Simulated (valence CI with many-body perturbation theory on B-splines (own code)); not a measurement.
Level structure of Fm49+

Method: relativistic CI+MBPT: five valence electrons over a frozen Dirac-Fock core [Kr] 4d10, radial functions for each j: 7 s, 7 p, 7 d, 7 f, 4 g, 2 h, with the one-electron correlation potential Σ1 (screened to all orders), the two-electron term Σ2, the three-electron term Σ3, Breit, model QED; selected single and double excitations, second order for the rest, scaled by the run's own slope (own B-spline code, finite nucleus).

No measured spectrum was set against this ion. As an estimate, large intervals hold to a few tenths of a per cent, small ones and those within an open d or f shell to about a per cent. Among the levels kept, up to 920 cm⁻¹ of a level comes from second order outside the variational space, and about a tenth of that is noise between levels of different J, which matters for small intervals. Only levels of the ground parity were solved; by the run's estimate the other parity begins above the list, which can be wrong where configurations are misplaced.

Levels 91 to 135 of 194, with energies above the lowest level, (4f5/2^5) J=5/2. "Leading %" is the weight of the configuration and term that name the level; weights of strongly mixed levels are sums over their largest components and can fall short. In the jj column 3d3/2^4 stands for four electrons in 3d with j = 3/2. Lifetimes count E1, E2, E3, M1 and M2 decay at the calculated energies, and are blank where another channel may lead or the interval is too uncertain; long ones can be off by a factor of two.

| No. | Configuration | Term | J | E (cm⁻¹) | Leading % | Second component | Leading jj | Lifetime |
| --- | --- | --- | --- | --- | --- | --- | --- | --- |
| 91 | 4f5 | 2F° | 7/2 | 597520 | 36 | 20 % 4f5 2G° | 4f5/2^2 4f7/2^3 (58 %) |  |
| 92 | 4f5 | 2D° | 3/2 | 597960 | 32 | 17 % 4f5 6P° | 4f5/2^2 4f7/2^3 (86 %) | 4.17 μs |
| 93 | 4f5 | 2L° | 15/2 | 598160 | 41 | 36 % 4f5 4I° | 4f5/2^2 4f7/2^3 (95 %) |  |
| 94 | 4f5 | 2H° | 9/2 | 598930 | 34 | 26 % 4f5 4F° | 4f5/2^2 4f7/2^3 (71 %) |  |
| 95 | 4f5 | 4F° | 5/2 | 600400 | 27 | 16 % 4f5 2F° | 4f5/2^2 4f7/2^3 (82 %) | 5.25 μs |
| 96 | 4f5 | 4I° | 13/2 | 608500 | 52 | 21 % 4f5 2I° | 4f5/2^2 4f7/2^3 (93 %) |  |
| 97 | 4f5 | 2F° | 7/2 | 611690 | 39 | 24 % 4f5 4F° | 4f5/2^2 4f7/2^3 (91 %) |  |
| 98 | 4f5 | 4G° | 5/2 | 615470 | 22 | 19 % 4f5 2D° | 4f5/2^2 4f7/2^3 (84 %) | 4.53 μs |
| 99 | 4f5 | 2G° | 9/2 | 616380 | 37 | 23 % 4f5 2H° | 4f5/2^2 4f7/2^3 (53 %) |  |
| 100 | 4f5 | 2H° | 11/2 | 622910 | 39 | 27 % 4f5 2I° | 4f5/2^2 4f7/2^3 (90 %) |  |
| 101 | 4f5 | 2P° | 3/2 | 623060 | 32 | 31 % 4f5 4F° | 4f5/2^2 4f7/2^3 (88 %) |  |
| 102 | 4f5 | 2L° | 17/2 | 623100 | 88 | 5 % 4f5 4L° | 4f5/2^2 4f7/2^3 (95 %) |  |
| 103 | 4f5 | 4I° | 9/2 | 625390 | 34 | 19 % 4f5 4G° | 4f5/2^2 4f7/2^3 (75 %) | 4.77 μs |
| 104 | 4f5 | 4H° | 13/2 | 627660 | 38 | 26 % 4f5 4K° | 4f5/2^2 4f7/2^3 (93 %) |  |
| 105 | 4f5 | 2G° | 7/2 | 628790 | 40 | 24 % 4f5 2F° | 4f5/2^2 4f7/2^3 (71 %) |  |
| 106 | 4f5 | 2I° | 11/2 | 629800 | 44 | 16 % 4f5 4G° | 4f5/2^2 4f7/2^3 (94 %) |  |
| 107 | 4f5 | 2F° | 5/2 | 639900 | 36 | 31 % 4f5 2D° | 4f5/2^2 4f7/2^3 (81 %) |  |
| 108 | 4f5 | 2K° | 15/2 | 642330 | 55 | 25 % 4f5 4K° | 4f5/2^2 4f7/2^3 (91 %) |  |
| 109 | 4f5 | 2H° | 9/2 | 643350 | 31 | 23 % 4f5 4H° | 4f5/2^2 4f7/2^3 (88 %) |  |
| 110 | 4f5 | 2D° | 3/2 | 646360 | 41 | 21 % 4f5 4F° | 4f5/2^3 4f7/2^2 (54 %) |  |
| 111 | 4f5 | 4G° | 7/2 | 651720 | 37 | 33 % 4f5 4D° | 4f5/2^2 4f7/2^3 (92 %) |  |
| 112 | 4f5 | 2K° | 13/2 | 658430 | 33 | 23 % 4f5 4H° | 4f5/2^2 4f7/2^3 (93 %) | 4.64 μs |
| 113 | 4f5 | 2I° | 11/2 | 660810 | 42 | 20 % 4f5 4G° | 4f5/2^2 4f7/2^3 (86 %) |  |
| 114 | 4f5 | 4H° | 7/2 | 660920 | 26 | 25 % 4f5 2F° | 4f5/2^2 4f7/2^3 (84 %) | 4.28 μs |
| 115 | 4f5 | 2M° | 17/2 | 663600 | 52 | 42 % 4f5 4K° | 4f5/2^2 4f7/2^3 (95 %) |  |
| 116 | 4f5 | 2H° | 9/2 | 668570 | 42 | 21 % 4f5 4G° | 4f5/2^2 4f7/2^3 (80 %) |  |
| 117 | 4f5 | 2P° | 1/2 | 672160 | 60 | 25 % 4f5 4P° | 4f5/2^2 4f7/2^3 (95 %) |  |
| 118 | 4f5 | 2I° | 13/2 | 674060 | 47 | 33 % 4f5 2K° | 4f5/2^2 4f7/2^3 (92 %) |  |
| 119 | 4f5 | 2F° | 5/2 | 674720 | 53 | 16 % 4f5 4F° | 4f5/2^2 4f7/2^3 (58 %) |  |
| 120 | 4f5 | 2M° | 19/2 | 682590 | 95 |  | 4f5/2^2 4f7/2^3 (97 %) |  |
| 121 | 4f5 | 2K° | 15/2 | 683720 | 66 | 20 % 4f5 4K° | 4f5/2^2 4f7/2^3 (86 %) |  |
| 122 | 4f5 | 2F° | 5/2 | 684840 | 49 | 12 % 4f5 4G° | 4f5/2^2 4f7/2^3 (64 %) |  |
| 123 | 4f5 | 4F° | 9/2 | 693090 | 38 | 26 % 4f5 4H° | 4f5/2^2 4f7/2^3 (93 %) |  |
| 124 | 4f5 | 4H° | 11/2 | 693450 | 39 | 36 % 4f5 2H° | 4f5/2^2 4f7/2^3 (93 %) |  |
| 125 | 4f5 | 4F° | 3/2 | 694510 | 49 | 34 % 4f5 4D° | 4f5/2^2 4f7/2^3 (96 %) | 3.88 μs |
| 126 | 4f5 | 2L° | 15/2 | 703640 | 28 | 26 % 4f5 4I° | 4f5/2 4f7/2^4 (62 %) | 3.32 μs |
| 127 | 4f5 | 2H° | 9/2 | 704310 | 42 | 25 % 4f5 4F° | 4f5/2^2 4f7/2^3 (78 %) |  |
| 128 | 4f5 | 4D° | 1/2 | 709090 | 47 | 38 % 4f5 2P° | 4f5/2^2 4f7/2^3 (74 %) | 4.59 μs |
| 129 | 4f5 | 4I° | 13/2 | 713350 | 31 | 24 % 4f5 2K° | 4f5/2 4f7/2^4 (70 %) | 3.11 μs |
| 130 | 4f5 | 4D° | 5/2 | 715270 | 33 | 20 % 4f5 4F° | 4f5/2^2 4f7/2^3 (69 %) | 3.53 μs |
| 131 | 4f5 | 4I° | 11/2 | 715460 | 41 | 24 % 4f5 2H° | 4f5/2^2 4f7/2^3 (87 %) |  |
| 132 | 4f5 | 2F° | 7/2 | 717040 | 45 | 26 % 4f5 2G° | 4f5/2^2 4f7/2^3 (75 %) |  |
| 133 | 4f5 | 2D° | 3/2 | 721760 | 56 | 16 % 4f5 4P° | 4f5/2^2 4f7/2^3 (67 %) |  |
| 134 | 4f5 | 2I° | 13/2 | 731420 | 40 | 36 % 4f5 2K° | 4f5/2^2 4f7/2^3 (76 %) |  |
| 135 | 4f5 | 2L° | 15/2 | 736440 | 43 | 38 % 4f5 4I° | 4f5/2^2 4f7/2^3 (75 %) | 4.62 μs |

Where two levels of one J and parity lie close, their mixing, g and order are uncertain.

Time and hardware: the calculation behind this took 4.7 min (wall time) on one thread of Intel Xeon at 2.3 GHz. The host was shared with other jobs, which can slow a run.
